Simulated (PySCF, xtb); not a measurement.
[(1R,2S)-2-fluorocyclopropyl]methanol (C4H7FO), SMILES C1[C@H](CO)[C@H]1F.

GFN2-xTB (xtb) at its own geometry gives an orbital gap of 9.19 eV and a dipole moment of 0.94 D.

Geometry optimised at PBE0-D3(BJ)/def2-SVP. One conformer was computed; it need not be the lowest.

**Question.** What does PySCF with B3LYP/def2-TZVP give? (The exact figures need the calculation; the answer reports its results.)

**Answer.** gap 8.18 eV (levels -7.64 and 0.54 eV), dipole 0.76 D.
